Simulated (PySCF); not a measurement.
C$_{4}$H$_{5}$Si (SMILES [C]1=CC=C[SiH2]1), doublet, at a GFN2-xTB geometry. Base run: PySCF with R2SCAN/STO-3G.

Here is a job for PySCF.
```python
from pyscf import gto, scf, dft

mol = gto.Mole()
mol.atom = '''
    C     0.445914   -1.251631   -0.250161
    C    -0.854273   -1.187022   -0.476427
    C    -1.450411    0.135479   -0.235507
    C    -0.612098    1.093081    0.176771
    Si    1.146253    0.395681    0.320147
    H    -1.481545   -1.999804   -0.810576
    H    -2.511765    0.272484   -0.397747
    H    -0.948085    2.096591    0.381372
    H     2.077680    0.986420   -0.636471
    H     1.641373    0.365331    1.693311
'''
mol.basis = 'sto-3g'
mol.charge = 0
mol.spin = 1
mol.verbose = 4
mol.build()

mf = dft.UKS(mol)
mf.xc = 'r2scan'
mf.kernel()
```

Variants of this job, named by their change:

```csv
change,ΔE vs base (kcal/mol),<S^2>,SCF cycles,dipole (D)
base,0.000,0.811,14,0.97
charge = 1; multiplicity = 3; reference = restricted open-shell,158.3,2.000,11,-
charge = 1; multiplicity = 3,…,…,12,-
charge = 0; multiplicity = 6; reference = restricted open-shell,…,8.750,18,…
charge = 1; multiplicity = 1,172.4,0.000,11,-
charge = 0; multiplicity = 4,70.2,3.762,15,0.57
charge = 2; multiplicity = 2,506.4,0.786,17,-
charge = -1; multiplicity = 1,89.4,0.000,11,-
charge = 0; multiplicity = 4; reference = restricted open-shell,72.1,3.750,12,0.54
charge = 0; multiplicity = 6,241.1,8.771,11,0.68
reference = restricted open-shell,1.38,0.750,10,1.00
```

Task: Fill in the missing entries.

Result: 
- charge = 1; multiplicity = 3, ΔE vs base (kcal/mol): 156.2
- charge = 1; multiplicity = 3, <S^2>: 2.024
- charge = 0; multiplicity = 6; reference = restricted open-shell, ΔE vs base (kcal/mol): 244.9
- charge = 0; multiplicity = 6; reference = restricted open-shell, dipole (D): 0.67

Open shells are given as the SCF converged; they aren't shown to be the lowest states, and a large step between rows can be another state.

All states are at the same geometry, so the differences are vertical. Another spin state of an ion may lie lower. Anions depend strongly on diffuse functions, and one that lies above the neutral species isn't bound at this level. A row whose <S^2> is well above S(S+1) is a mixture of spin states.
